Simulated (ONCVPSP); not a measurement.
neptunium (Np), ONCV: configuration errors across variants

```json
{
 "Element": "Np (Z = 93)",
 "Generator": "ONCVPSP 4.0.1",
 "Type": "optimised norm-conserving Vanderbilt (ONCV)",
 "Functional": "PBE",
 "Relativity": "non-relativistic",
 "Frozen core": "[Xe] 4f14 5d10",
 "Valence charge": "15",
 "Reference configuration": "5f4 6s2 6p6 6d1 7s2",
 "Partial waves": "6s+7s: rc 2.50 bohr, ncon 4, nbas 8, qcut 5.4 1/bohr, 2 projectors; 6p: rc 2.65 bohr, ncon 4, nbas 7, qcut 5 1/bohr, 2 projectors, debl 0.6 Ha; 6d: rc 4.00 bohr, ncon 5, nbas 10, qcut 4 1/bohr, 1 projector; 5f: rc 1.20 bohr, ncon 4, nbas 7, qcut 10.7 1/bohr, 2 projectors, debl 2.8 Ha",
 "Local potential": "polynomial inside 0.85 bohr (lpopt 3, dvloc0 6 Ha)",
 "Core correction": "polynomial model core, fcfact 0.5"
}
```

In the p channel the program set the typed energies aside and used -0.839, 0.250 Ha.

All-electron excitation energies from the reference (eV): (1) 5f4 6s2 6p6 6d1 7s1 5.658; (2) 5f4 6s2 6p6 6d1 7s0 16.032; (3) 5f4 6s2 6p6 6d0 7s0 35.329; (4) 5f3 6s2 6p6 6d1 7s2 17.083.

5 further variants failed, have other tests or another functional or relativity, and are left out.

A true bound ghost makes a file unfit for plane-wave use even where its test errors are small: the radial tests pick states by their node count and pass the ghost by.

Errors AE − PS in meV (a dash: test not solved or not reliable):

| change | (1) | (2) | (3) | (4) | bound ghosts | GHOST(+) flags above zero |
| --- | --- | --- | --- | --- | --- | --- |
| base | -0.2 | -1.7 | +6.3 | -74 | s, p, d | s |
| f: qcut 15.6 | -0.2 | -1.7 | +6.3 | -83 | s, p, d | s, f |
| d: rc 3.98 | -0.2 | -1.6 | +5.7 | -74 | s, p, d | s |
| core correction polynomial model core, fcfact 0.86 | -0.2 | -1.7 | +6.3 | -77 | s, p, d | s |
| d: rc 4.08 | -0.2 | -1.9 | +8.2 | -75 | s, p, d | s |

Give the same row for: p: debl 2.05.

-0.2, -1.7, +6.3, -73; bound ghosts: s, p, d; GHOST(+) flags above zero: s.

Timing: 6 timed runs behind this took 5.1 to 5.2 s of wall time each (median 5.2 s), on one thread (processor not recorded).
